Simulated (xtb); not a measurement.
C4H13N2Si, doublet, at a GFN2-xTB geometry; GFN-FF (xtb 6.7.1).

Here is a job for xtb.
```
$ xtb mol.xyz --gfnff --uhf 1 --json

# file mol.xyz
20

C     -1.43929946    -0.60210120    -1.25874826
C     -1.11452609     0.20299093    -0.00210525
C     -1.97587689     1.47610705     0.02691534
C     -1.42085974    -0.63418313     1.25117763
N      0.26488671     0.60490912    -0.02862849
Si     1.65063037    -0.40958775    -0.38545330
N      2.72299624    -0.15477223     0.86701315
H     -1.14453952    -0.04278405    -2.14260525
H     -0.90836043    -1.54938180    -1.25735933
H     -2.50650997    -0.80396194    -1.30865345
H     -3.03191333     1.21875563     0.02313012
H     -1.76524936     2.05933086     0.92126911
H     -1.76120123     2.08994003    -0.84471760
H     -0.80785869    -1.53149875     1.25260894
H     -2.47017268    -0.91815535     1.27051360
H     -1.19386753    -0.06451951     2.14963564
H      0.45383763     1.28877014     0.69041255
H      1.23426674    -1.81697012    -0.24123353
H      1.90490639    -0.13726150    -1.80647459
H      3.67602941     0.13412487     0.71769085
```

What the program printed (banner, timings and long lists left out):

```
   ID    Z sym.   atoms
    1    6 C      1-4
    2    7 N      5, 7
    3   14 Si     6
    4    1 H      8-20

           -------------------------------------------------
          |                Calculation Setup                |
           -------------------------------------------------

          ==================== Thresholds ====================
          CN  :   150.00000
          rep :   500.00000
          disp:  2500.00000
          HB1 :   250.00000
          HB2 :   450.00000

          Pauling EN used:
          Z : 1  EN :  2.20
          Z : 6  EN :  2.55
          Z : 7  EN :  3.04
          Z :14  EN :  1.90
          electric field strengths (au): 0.000

           -------------------------------------------------
          |           Force Field Initialization            |
           -------------------------------------------------

          distances ...
          ----------------------------------------
          generating topology and atomic info file ...
          pair mat ...
          computing topology distances matrix with Floyd-Warshall algo ...
          making topology EEQ charges ...
          #fragments for EEQ constrain: 1
          ----------------------------------------
          generating topology and atomic info file ...
          pair mat ...
          computing topology distances matrix with Floyd-Warshall algo ...
          making topology EEQ charges ...
          #fragments for EEQ constrain: 1
          rings ...
          # BATM   196
          # H in HB   4
          doing iterative Hueckel for 1 subsystem(s) ...

  atom   neighbors  erfCN metchar sp-hybrid imet pi  qest     coordinates
    1  C       4    3.49   0.00         3    0    0  -0.060   -2.719882   -1.137806   -2.378689
    2  C       4    3.50   0.00         3    0    0   0.046   -2.106149    0.383597   -0.003978
    3  C       4    3.49   0.00         3    0    0  -0.060   -3.733866    2.789438    0.050863
    4  C       4    3.49   0.00         3    0    0  -0.060   -2.685036   -1.198432    2.364383
    5  N       3    2.80   0.00         3    0    0  -0.271    0.500563    1.143113   -0.054100
    6  Si      4    3.48   0.04         3    0    0   0.246    3.119239   -0.774009   -0.728401
    7  N       2    1.92   0.00         2    0    0  -0.371    5.145717   -0.292477    1.638417
    8  H       1    0.97   0.00         0    0    0   0.032   -2.162866   -0.080850   -4.048937
[...]
           -------------------------------------------------
          |                   G F N - F F                   |
          |          A general generic force-field          |
          |                  Version 1.0.3                  |
           -------------------------------------------------
          Number of HB bonds (bound hydrogen)     60
          Number of HB bonds (unbound hydrogen)   12
          Number of XB bonds                      0

         :::::::::::::::::::::::::::::::::::::::::::::::::::::
         ::                     SUMMARY                     ::
         :::::::::::::::::::::::::::::::::::::::::::::::::::::
         :: total energy              -2.795074507279 Eh    ::
         :: gradient norm              0.068353195059 Eh/a0 ::
         ::.................................................::
         :: bond energy               -2.910366350816 Eh    ::
         :: angle energy               0.022491140059 Eh    ::
         :: torsion energy             0.004716938450 Eh    ::
         :: repulsion energy           0.154561867035 Eh    ::
         :: electrostat energy        -0.053130608480 Eh    ::
         :: dispersion energy         -0.012698590346 Eh    ::
         :: HB energy                 -0.000000000162 Eh    ::
         :: XB energy                  0.000000000000 Eh    ::
         :: bonded atm energy         -0.000648903018 Eh    ::
         :: external energy            0.000000000000 Eh    ::
         :: add. restraining           0.000000000000 Eh    ::
         :: total charge              -0.000000000000 e     ::
         :::::::::::::::::::::::::::::::::::::::::::::::::::::

           -------------------------------------------------
          |                Property Printout                |
           -------------------------------------------------

molecular dipole:
                 x           y           z       tot (Debye)
 q only:       -0.592       0.008      -0.415       1.837

           -------------------------------------------------
          | TOTAL ENERGY               -2.795074507279 Eh   |
          | GRADIENT NORM               0.068353195059 Eh/α |
           -------------------------------------------------
########################################################################
[WARNING] Runtime exception occurred
-1- gfnff_setup: Could not read topology file.
########################################################################

normal termination of xtb
```
